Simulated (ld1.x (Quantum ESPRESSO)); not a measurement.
**protactinium (Pa): ultrasoft pseudisation with LDA (PZ), scalar-relativistic reference atom.**

Pa (Z = 91), ultrasoft, made with ld1.x (Quantum ESPRESSO) 7.5 (LDA (PZ), scalar-relativistic). Core [Xe] 4f14 5d10, reference 5f2 6s2 6p6 6d1 7s1.5 7p0 (charge +0.5). Waves: 6s (bound): rcut 1.90, rcutus 2.25 bohr; 7s (bound): rcut 1.90, rcutus 2.25 bohr; 6p (bound): rcut 3.10, rcutus 3.55 bohr; 7p (bound, empty): rcut 3.10, rcutus 3.55 bohr; 6d (bound): rcut 2.95, rcutus 3.85 bohr; 6d channel at 0.7 Ry: rcut 2.95, rcutus 3.85 bohr; 5f (bound): rcut 1.10, rcutus 1.20 bohr; 5f channel at 0.9 Ry: rcut 1.10, rcutus 1.20 bohr. Local part: all-electron potential smoothed inside 1.65 bohr (lloc = -2). Core correction: a·sin(br)/r model core, default radius (core density twice the valence density). Augmentation charge: PSQ, radius 1.20 bohr.

Question: Does this generation succeed?

Answer: No. ld1.x (Quantum ESPRESSO) 7.5 stopped with "find_q: problem finding q": no Bessel wave vectors were found that match the logarithmic derivative at the chosen radius.

The calculation behind this lasted 0.22 s of wall time on one thread (processor not recorded).
